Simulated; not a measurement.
A set of 12 reactions (redistribution), with CCSD(T)/CBS values in kJ/mol:

```
                                                                                                  reaction     ΔE
                                 `[AlH2][B]1CC1` + `O[SiH2]N[SiH2]Cl` → `ClB1CC1` + `O[SiH2]N[SiH2][AlH2]`   37.7
       `C[O][Ge]([F])([SH])[Cl]` + `[OH][Sc]([Cl])[Cl]` → `[F][Ge]([SH])([Cl])[Cl]` + `C[O][Sc]([OH])[Cl]`    9.7
`[SiH3][SiH2][GeH2][SiH2][GeH3]` + `[OH][GeH2][GeH3]` → `[GeH3][SiH2][GeH2][SiH2][GeH2][GeH3]` + `O[SiH3]`  -96.5
                         `N[SiH2][SiH2]N` + `N[SiH2]C[SiH](N)Cl` → `N[SiH2][SiH](N)Cl` + `N[SiH2]C[SiH2]N`    7.5
                                         `FC[BH][SnH3]` + `C=C[O][AlH][OH]` → `C=C[O][AlH][SnH3]` + `OBCF`  -45.1
       `[CH3][Sn]([SH])([Cl])[Cl]` + `CO[SiH2]S[SiH2]F` → `C[O][Sn]([CH3])([SH])[Cl]` + `F[SiH2]S[SiH2]Cl`   60.0
                            `[F][Al]([Br])[Br]` + `C[Si](O)(S)Cl` → `[F][Al]([SH])[Br]` + `C[Si](O)(Cl)Br`    6.2
                         `CN([SiH2]F)[SiH2]F` + `O[SiH2][SiH2]F` → `F[SiH2][SiH2]F` + `CN([SiH2]O)[SiH2]F`    3.3
                                                         `C=NB(O)F` + `COC[SeH]` → `C=NBF` + `COC(O)[SeH]`  182.0
                 `[F][Al]([Br])[Br]` + `C[O][SnH]([OH])[Cl]` → `[F][Al]([Cl])[Br]` + `C[O][SnH]([OH])[Br]`  -14.6
                         `CCN(C)BCl` + `[SiH3][O][Al]([Cl])[Cl]` → `[SiH3]OBCl` + `CC[N](C)[Al]([Cl])[Cl]`   73.0
                                   `N[SiH2][SiH2]N` + `[SiH3]C(Cl)Cl` → `N[SiH2]C(Cl)Cl` + `N[SiH2][SiH3]`  -20.7
```

Gas-phase electronic energies from the program, PBE0-D4/def2-TZVP geometries. CBS: MP2 limit from def2 TZ/QZ plus the TZ coupled-cluster correction, frozen cores. This one scheme is used for every species. Functionals use def2-TZVPP. B3LYP here is the variant with VWN-RPA as its local correlation; programs differ in this. Elements past krypton have def2 core potentials. For Br, Ge, Sc, Se, Sn outer-core shells are correlated without core-valence functions, which leaves a few kJ/mol of doubt a bond. Scalar relativity is left out up to krypton. One conformer a species, not always the lowest.

Give the mean, mean absolute and largest difference (level minus CCSD(T)/CBS, kJ/mol) for: PBE-D4, r2SCAN-D4, B3LYP-D4, ωB97X-V, ωB97M-V, B2PLYP, r2SCAN, PBE0, B3LYP, MP2/def2-TZVPP, CCSD/def2-TZVPP, MP2/def2-QZVPP, SCS-MP2/def2-QZVPP, HF/CBS(def2). (An estimate is asked.)

The calculation gave: 
```csv
level,mean,mean absolute,largest
PBE-D4,-3.8,6.6,15.8
r2SCAN-D4,-0.4,2.4,9.0
B3LYP-D4,-1.0,3.3,7.8
ωB97X-V,0.0,2.7,9.6
ωB97M-V,-0.2,1.7,5.3
B2PLYP,0.0,2.2,8.1
r2SCAN,-0.3,2.5,11.1
PBE0,-1.6,4.6,15.2
B3LYP,-0.7,4.3,15.3
MP2/def2-TZVPP,0.5,1.5,-5.4
CCSD/def2-TZVPP,1.2,1.8,4.7
MP2/def2-QZVPP,0.4,1.7,-6.3
SCS-MP2/def2-QZVPP,1.0,1.3,3.2
HF/CBS(def2),4.9,7.1,20.1
```

The largest T1 diagnostic in the set is 0.015, for `C[O][Sc]([OH])[Cl]` (customary mark 0.02).

CCSD(T)/CBS is a level of theory with its own doubt, and the functionals carry their triple-zeta basis error, so these figures describe this set and don't rank the functionals.

Wall-clock times of runs on species here (4 to 20 atoms): PBE-D4/def2-TZVPP single point (46 runs), 0.8 to 20 s each on 2 to 6 threads, plus one NVIDIA H100 GPU for 12 of the runs; B3LYP-D4/def2-TZVPP single point (46 runs), 1.2 to 36 s each on 2 to 6 threads, plus one NVIDIA H100 GPU for 12 of the runs; wB97X-V/def2-TZVPP single point (46 runs), 2.4 to 25 s each on 2 to 6 threads, plus one NVIDIA H100 GPU for 12 of the runs; MP2/def2-QZVPP single point (41 runs), 3.2 to 43 s each on 2 to 6 threads, plus one NVIDIA H100 GPU for 15 of the runs; CCSD(T)/def2-TZVPP single point (46 runs), 2.5 s to 6.8 min each on 2 to 6 threads, plus one NVIDIA H100 GPU for 21 of the runs; PBE0-D4/def2-TZVP vibrational analysis (21 runs), 22 s to 5.1 min each on 2 to 4 threads, plus one NVIDIA H100 GPU for 2 of the runs. They ran on various AMD EPYC, Arm Neoverse and Intel Xeon processors (where recorded). Some hosts and some GPUs were shared with other jobs. The program was a development build.
